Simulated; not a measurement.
`[Cl][Al]1[CH2][AlH]1` + HI → `[I][Al]1[CH2][AlH]1` + HCl at 600 K and 1 bar (ligand exchange at the Al–Cl bond).

Gas-phase electronic energies from the program, PBE0-D4/def2-TZVP geometries. CCSD(T)/CBS adds triple-zeta CCSD(T) − MP2 to the extrapolated MP2 energy (def2 sets, frozen cores). This one scheme is used for every species. def2 core potentials past Kr. For I outer-core shells are correlated without core-valence functions, which leaves a few kJ/mol of doubt a bond.

```
               species  CCSD(T)/CBS energy (Eh)  H − E (kJ/mol)  S (J/(mol·K))
`[Cl][Al]1[CH2][AlH]1`               -983.67802           137.2          411.9
                    HI               -298.03592            31.6          227.0
 `[I][Al]1[CH2][AlH]1`               -821.33231           136.8          433.2
                   HCl               -460.38127            35.4          207.2
```

H − E and S are ideal-gas, rigid-rotor, harmonic terms from PBE0-D4/def2-TZVP, for one conformer and one mirror image of each species. 1 Eh = 2625.50 kJ/mol, R = 8.31446 J/(mol·K).

Question: By hand: ΔE, ΔH, ΔS and ΔG.

Answer: ΔE = (-821.33231) + (-460.38127) − (-983.67802) − (-298.03592) = 0.00036 Eh = 0.9 kJ/mol. Δ(H − E) = 136.8 + 35.4 − 137.2 − 31.6 = 3.4, so ΔH = 4.3 kJ/mol. ΔS = 433.2 + 207.2 − 411.9 − 227.0 = 1.5 J/(mol·K). ΔG = 4.3 − 600 × (1.5)/1000 = 3.4 kJ/mol.

Question: By hand: the equilibrium constant, and the temperature at which ΔG would vanish if ΔH and ΔS stayed fixed.

Answer: log₁₀ K = −ΔG/(RT ln 10) = -0.3. ΔG = 0 at ΔH/ΔS = 2867 K, far beyond where these terms or the molecules hold.

The number of gas molecules stays the same, so ΔS is small and ΔH decides. The sign of ΔG lies within the doubt. A doubt of 5 kJ/mol in ΔE shifts log₁₀ K by 0.4 here. Other conformers and mirror images would add mixing entropy, several J/(mol·K) or more a flexible species. These are equilibria of isolated gas molecules and say nothing of rates. Largest T1 diagnostic: 0.013 (customary marks: 0.02 for closed shells, 0.045 for open ones).

Wall times of runs on species here (2 to 7 atoms): PBE0-D4/def2-TZVP relaxation (4 runs), 0.65 to 54 s each; PBE0-D4/def2-TZVP vibrational analysis (4 runs), 1.5 s to 2.8 min each. They ran on 2 threads of Arm Neoverse V1 or Arm Neoverse V2 (where recorded). Some hosts were shared, so the times are rough. The program was a development build.
